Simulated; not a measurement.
input.yaml

```yaml
crystal:
  periodic: [false, false, false]
  atoms:
    - { symbol: Zr, position_ang: [0.0, 0.0, 0.0] }
    - { symbol: F, position_ang: [0.0, 0.0, 2.33] }
    - { symbol: "N", position_ang: [2.084, 0.0, -0.7359] }
    - { symbol: H, position_ang: [2.5823, -0.918, -0.9166] }
    - { symbol: H, position_ang: [2.5853, 0.918, -0.9082] }
    - { symbol: "N", position_ang: [-1.0409, 1.8034, -0.7359] }
    - { symbol: H, position_ang: [-2.061, 1.7482, -1.0186] }
    - { symbol: H, position_ang: [-0.5204, 2.7241, -0.8065] }
    - { symbol: "N", position_ang: [-1.0409, -1.8034, -0.7359] }
    - { symbol: H, position_ang: [-1.5759, -2.4197, -0.0595] }
    - { symbol: H, position_ang: [-1.0055, -2.0526, -1.7656] }
    - { symbol: "N", position_ang: [-2.382, 0.0, 0.7915] }
    - { symbol: H, position_ang: [-3.102, -0.6071, 0.3052] }
    - { symbol: H, position_ang: [-2.6678, 0.6071, 1.612] }
    - { symbol: H, position_ang: [-1.3611, 0.0, 1.9863] }
basis:
  gaussian: { orbitals: def2-SVP }
hamiltonian:
  xc: pbe
relax:
  f_tol: 0.15
  max_steps: 25
  restrain:
    - { distance: [0, 11], at: 3.41, k: 30.0 }
    - { distance: [14, 1], at: 2.12, k: 30.0 }
    - { distance: [0, 1], at: 1.98, k: 30.0 }
    - { distance: [14, 11], at: 1.06, k: 30.0 }
```

Command:

```bash
$ dft run input.yaml --threads 4 --pin off --max-ram 5120MiB --backend cpu --events-out ev --progress --plain --runs-dir out
```

Hardware: 4 threads of Arm Neoverse V2, on a shared host.

**Question.** Roughly how long does this run take, and how much memory?

**Answer.** 44 s, with a peak of 0.22 GiB, for 20 ionic steps.
